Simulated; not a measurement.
Program: an electronic-structure code.

Input file:

```yaml
crystal:
  periodic: [false, false, false]
  atoms:
    - { symbol: Sn, position_ang: [-0.680508, -0.014751, 0.326299] }
    - { symbol: F, position_ang: [-0.09423, 0.866431, 1.972896] }
    - { symbol: "N", position_ang: [0.878877, -0.224003, -0.941554] }
    - { symbol: H, position_ang: [1.642627, -0.785602, -0.575583] }
    - { symbol: H, position_ang: [-1.816647, 1.055292, -0.354441] }
    - { symbol: H, position_ang: [-1.205535, -1.552258, 0.834569] }
    - { symbol: H, position_ang: [1.275318, 0.65489, -1.262286] }
basis:
  gaussian: { orbitals: def2-mTZVP }
hamiltonian:
  xc: r2scan
neb:
  order_check: false
  images: 0
  f_tol: 0.05
  max_iterations: 8
  climbing: false
  final_atoms:
    - { symbol: Sn, position_ang: [-1.13430389, 0.04027334, -0.24999433] }
    - { symbol: F, position_ang: [1.86605908, -0.64320388, 1.56921865] }
    - { symbol: "N", position_ang: [0.74386623, 0.30209203, -0.51431897] }
    - { symbol: H, position_ang: [1.5881791, -0.24572877, 0.72068946] }
    - { symbol: H, position_ang: [-2.4042343, 0.5098905, -1.30605032] }
    - { symbol: H, position_ang: [-1.63673556, -0.74451549, 1.16767346] }
    - { symbol: H, position_ang: [0.97707135, 0.78119127, -1.38731796] }
  initial_path:
    images:
      - { positions_ang: [[-0.680508, -0.014751, 0.326299], [-0.09423, 0.866431, 1.972896], [0.878877, -0.224003, -0.941554], [1.642627, -0.785602, -0.575583], [-1.816647, 1.055292, -0.354441], [-1.205535, -1.552258, 0.834569], [1.275318, 0.65489, -1.262286]] }
      - { positions_ang: [[-0.72233446, -0.04990402, 0.20000664], [0.1502416, 0.74768989, 1.83305241], [0.91305744, -0.24419884, -0.89592426], [1.54578017, -0.51762959, -0.28386742], [-1.89664347, 1.06313401, -0.28429046], [-1.2732137, -1.54942592, 0.77664517], [1.28301444, 0.55033346, -1.34572208]] }
      - { positions_ang: [[-0.76416093, -0.08505705, 0.07371428], [0.3947132, 0.62894879, 1.69320883], [0.94723787, -0.26439467, -0.85029452], [1.44893335, -0.24965718, 0.00784817], [-1.97663995, 1.07097601, -0.21413992], [-1.34089241, -1.54659383, 0.71872134], [1.29071087, 0.44577693, -1.42915817]] }
      - { positions_ang: [[-0.80598739, -0.12021007, -0.05257808], [0.6391848, 0.51020768, 1.55336524], [0.98141831, -0.28459051, -0.80466478], [1.35208652, 0.01831523, 0.29956375], [-2.05663642, 1.07881802, -0.14398938], [-1.40857111, -1.54376175, 0.66079751], [1.29840731, 0.34122039, -1.51259425]] }
      - { positions_ang: [[-0.87081538, -0.11234945, -0.1349057], [0.91922609, 0.29454556, 1.49569705], [0.96213106, -0.20943407, -0.7436312], [1.34430825, 0.09543998, 0.48474553], [-2.14057747, 1.00090352, -0.27993357], [-1.47017119, -1.42836996, 0.70838386], [1.25580064, 0.35926343, -1.53045596]] }
      - { positions_ang: [[-0.95864488, -0.06147519, -0.17326858], [1.23483709, -0.01803759, 1.52020425], [0.88937611, -0.03892537, -0.66719379], [1.42559853, -0.01828294, 0.5633935], [-2.22846308, 0.83723251, -0.62197248], [-1.52569265, -1.20041847, 0.86148039], [1.16289088, 0.49990604, -1.48274329]] }
      - { positions_ang: [[-1.04647438, -0.01060092, -0.21163145], [1.55044808, -0.33062073, 1.54471145], [0.81662117, 0.13158333, -0.59075638], [1.50688881, -0.13200586, 0.64204148], [-2.31634869, 0.6735615, -0.9640114], [-1.58121411, -0.97246698, 1.01457693], [1.06998111, 0.64054866, -1.43503062]] }
      - { positions_ang: [[-1.13430389, 0.04027334, -0.24999433], [1.86605908, -0.64320388, 1.56921865], [0.74386623, 0.30209203, -0.51431897], [1.5881791, -0.24572877, 0.72068946], [-2.4042343, 0.5098905, -1.30605032], [-1.63673556, -0.74451549, 1.16767346], [0.97707135, 0.78119127, -1.38731796]] }
```

Command:

```bash
$ dft run input.yaml --threads 2 --pin off --max-ram 3072MiB --backend cpu --events-out ev --progress --plain --runs-dir out
```

What happens when this is run?

The input was rejected before any iteration.

```
Error: 2 input errors — fix all and re-run
  1. invalid value for `neb.images`: must be ≥ 1; got 0
  2. invalid value for `neb.initial_path`: its number of entries is 8 where neb.images is 0 — a listed band holds both endpoints and every movable image in path order, neb.images + 2 = 2 entries, and is never re-spaced: set neb.images to 6, or list 2 entries
```

Time and hardware: the r2SCAN/def2-mTZVP path search behind this (7 atoms in its input) lasted 0.02 s of wall time on 2 threads of Arm Neoverse V2. The host was shared with other jobs. The program was a development build.
